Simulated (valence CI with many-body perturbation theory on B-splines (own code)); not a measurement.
# Which ion has this spectrum?

A relativistic CI+MBPT calculation for an atom or ion with 49 electrons gives these levels (cm⁻¹):

| J | Parity | E | g |
| --- | --- | --- | --- |
| 9/2 | odd | 0.0 | 0.80 |
| 3/2 | odd | 53618 | 0.76 |
| 11/2 | odd | 82075 | 0.97 |
| 5/2 | odd | 85940 | 0.78 |
| 9/2 | odd | 112488 | 1.00 |
| 13/2 | odd | 125144 | 1.03 |
| 5/2 | odd | 130931 | 0.97 |
| 3/2 | odd | 132700 | 1.34 |
| 7/2 | odd | 134005 | 1.00 |
| 15/2 | odd | 151960 | 1.06 |
| 7/2 | odd | 155593 | 1.06 |
| 1/2 | odd | 174815 | 0.27 |
| 11/2 | odd | 175852 | 1.06 |
| 3/2 | odd | 175936 | 1.07 |

The energies are calculated, and their last digits are not significant.

Q: Which is it?
A. U43+
B. Th41+
C. Rn37+
D. Ac40+

A: D. Ac40+, ground level (4f5/2^3) J=9/2.

Timing: the run behind this took 48 s (wall time) on one thread of Intel Xeon at 2.3 GHz. The host was shared, so the time is rough.
